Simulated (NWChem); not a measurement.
|  | SMILES | formula | geometry optimised at |
|---|---|---|---|
| A | [O+]#[C-]->[Cu][Br] | CBrCuO | PBE-D3(BJ)/def2-SVP |
| B | NB(F)Br | BNH2BrF | PBE0/def2-SVP |
| C | [ZnH][SeH] | ZnH2Se | PBE-D3(BJ)/def2-SVP |
| D | O=C=[N][Al]([F])[Cl] | CAlClFNO | PBE0/def2-SVP |

Rank by dipole moment, lowest first, as NWChem gives it at B3LYP/6-31G*. Flexible species stand in one conformer each, which need not be the lowest.

D (0.30 D), C (1.15 D), B (3.10 D), A (3.74 D)
